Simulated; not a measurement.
All-electron atom: Pa28+ in [Kr] 4d10 4f14 5s2 5p1. Calculated with a radial shooting solver on a logarithmic mesh with Libxc functionals: Dirac Kohn-Sham, exchange-only PBE, spin-unpolarised, spherical densities, finite nucleus; open shells fill j = l - 1/2 first; Fermi nuclear charge, rms radius 5.6995 fm.

Spin-orbit splittings of the eigenvalues, e(l+1/2) - e(l-1/2), with zeta = 2 splitting/(2l+1) and mean radii in bohr:

\begin{tabular}{lrrrrr}
shell & occ. & splitting (eV) & zeta (eV) & <r> j=l-1/2 & <r> j=l+1/2 \\ \hline
2p & 6 & 3628 & 2419 & 0.04659 & 0.05667 \\
3p & 6 & 835.7 & 557.2 & 0.1404 & 0.1585 \\
3d & 10 & 171.0 & 68.41 & 0.1367 & 0.1421 \\
4p & 6 & 220.6 & 147.1 & 0.3215 & 0.3563 \\
4d & 10 & 41.37 & 16.55 & 0.3518 & 0.3620 \\
4f & 14 & 11.02 & 3.147 & 0.3469 & 0.3517 \\
5p & 1 & 67.25 & 44.83 & 0.6447 & 0.6969 \\
5d & 0 & 12.56 & 5.024 & 0.7285 & 0.7425 \\
\end{tabular}

Timing: the run behind this took 0.15 s on one thread (processor not recorded).
